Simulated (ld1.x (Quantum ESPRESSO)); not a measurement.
# Before and after: TM potential for Po (Z = 84)

| Quantity | Value |
| --- | --- |
| Element | polonium |
| Generator | ld1.x (Quantum ESPRESSO) 7.5 |
| Type | norm-conserving Troullier–Martins (Kleinman–Bylander form) |
| Functional | PBEsol |
| Relativity | scalar-relativistic |
| Frozen core | [Xe] 4f14 |
| Valence charge | 16 |
| Reference configuration | 5d10 6s2 6p4 |
| Partial waves | 6s (bound): rc 1.55 bohr; 6p (bound): rc 2.45 bohr; 5d (bound): rc 1.55 bohr |
| Local potential | the d channel |
| Core correction | none |

Change: wave 5d (bound): rc 1.55 bohr becomes 5d (bound): rc 1.46 bohr.

Cutoffs: the cutoffs (Ry, on a coarse ladder) from which the occupation-weighted sum of valence levels, in a spherical-Bessel basis at the reference potential, stays within 10 and 1 mRy of its value at 400 Ry; they do not see the model core or the augmentation charge, which bear on the density cutoff. Errors are all-electron minus pseudo energies relative to the spin-unpolarised reference configuration.

Task: What does the change do?

Result: The potential gets softer (70 Ry and 110 Ry → 60 Ry and 110 Ry); both files keep a bound ghost (p, s); the errors of the 6 common tests hardly move.

| quantity | base | changed |
| --- | --- | --- |
| cutoff, loose | 70 Ry | 60 Ry |
| cutoff, tight | 110 Ry | 110 Ry |
| loose cutoff by channel (10 mRy a level) | s 30 Ry, p 25 Ry, d 50 Ry | s 30 Ry, p 6 Ry, d 50 Ry |
| bound ghosts | s, p | s, p |
| tests counted (converged, no solver errors) | 6 of 7 | 6 of 7 |
| error for 5d10 6s2 6p3, meV [ΔE 9.25 eV] | -6.4 | -6.6 |
| error for 5d10 6s2 6p2, meV [ΔE 26.30 eV] | -21 | -22 |
| error for 5d10 6s2 6p1, meV [ΔE 51.86 eV] | -4118 | -4048 |
| error for 5d10 6s1 6p4, meV [ΔE 21.44 eV] | -17 | -18 |
| error for 5d10 6s2 6p4.3, meV [ΔE -1.39 eV] | +0.4 | +0.4 |
| error for 5d10 6s2 6p0, meV [ΔE 86.48 eV] | -49 | -49 |
| s: phases at 2.65 bohr within 0.05 rad from the reference energy up to (Ry; the scan ends near 5) | 2.2 | 2.3 |
| p: phases at 2.65 bohr within 0.05 rad from the reference energy up to (Ry; the scan ends near 5) | 4.2 | 4.2 |
| d: phases at 2.65 bohr within 0.05 rad from the reference energy up to (Ry; the scan ends near 5) | to the end of the scan | to the end of the scan |

Base: Tests not counted: 5d9 6s2 6p4 (solver errors, printed error -160 eV). These tests converged, but a pseudo level misses the all-electron one widely, so the file describes the atom poorly there or has found another state: 5d10 6s2 6p1: 5d by 11.1 eV (a node warning on the way). ld1.x printed “convergence not achieved” for 6 of the counted tests; their residual had stalled under 1e-8, short of the target of 1e-14. Changed file: Tests not counted: 5d9 6s2 6p4 (solver errors, printed error -1863 eV). These tests converged, but a pseudo level misses the all-electron one widely, so the file describes the atom poorly there or has found another state: 5d10 6s2 6p1: 5d by 11.1 eV (a node warning on the way). ld1.x printed “convergence not achieved” for 6 of the counted tests; their residual had stalled under 1e-8, short of the target of 1e-14. A true bound ghost makes a file unfit for plane-wave use even where its test errors are small: the radial tests pick states by their node count and pass the ghost by. Where a test does run into it, the solver fails or the error is huge.

The phases are scanned on a grid, which can step over a narrow ghost, so a range of agreement may be shorter than given.

Cost: of two timed runs behind this, the shorter needed 4.1 s of wall time and the longer 6.5 s, on one thread (processor not recorded).
